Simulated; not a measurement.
Neutral actinium inside a hard spherical wall (all orbitals vanish at R), configuration held at [Rn] 6d1 7s2 and not refilled when levels cross. All-electron calculation, scalar-relativistic Kohn-Sham, LDA (Slater exchange, VWN5 correlation), spin-polarised, spherical densities, finite nucleus; open shells are filled with parallel spins first (spin-orbit coupling, left out, can overturn this in heavy ions); Fermi nuclear charge, rms radius 5.6697 fm. Program: a radial shooting solver on a logarithmic mesh with Libxc functionals. Eigenvalues in eV for spin up, with the zero of energy where the potential of the charges vanishes at infinity; a dash marks a level that is unbound or too diffuse for the functional's potential to be trusted. A positive occupied level is held by the wall or, in an anion where self-interaction has pushed it up, behind a barrier. The pressure on the wall is -dE/dV.

R (bohr)  E (hartree)  kinetic (hartree)    e(6s)    e(6p)   e(7s)   e(6d)  e(7p, empty)  e(7d, empty)  pressure (GPa)
free      -25678.4989          29766.411  -40.824  -20.368  -4.224  -2.540        -1.324             -               0
20        -25678.4989          29766.411  -40.824  -20.368  -4.224  -2.540        -1.323         0.635        < 0.0001
15        -25678.4989          29766.411  -40.820  -20.365  -4.222  -2.537        -1.308         1.074        0.000262
12        -25678.4984          29766.416  -40.779  -20.325  -4.192  -2.503        -1.208         1.849         0.00823
8         -25678.4739          29766.585  -39.955  -19.541  -3.473  -1.791         0.260         6.262           0.871
7         -25678.4341          29766.798  -39.186  -18.822  -2.633  -1.073         1.762         9.552            2.95
5         -25678.0265          29768.607  -35.401  -15.361   3.644   3.237        11.830        26.888            47.6
4         -25676.9813          29772.994  -30.154  -10.299  16.261  10.629        29.736        52.479             283
3.5       -25675.5277          29778.803  -25.020   -4.787  31.197  18.900        49.252        78.045             803
2         -25639.6512          29900.179   50.587   90.815  266.25  150.67        320.55        389.75           48700
1.5       -25550.0049          30170.778   220.45   294.57  674.46  389.77        764.00        859.34          358000

Run times: 11 timed runs behind this took 0.28 to 0.3 s of wall time each (median 0.29 s), on one thread (processor not recorded).
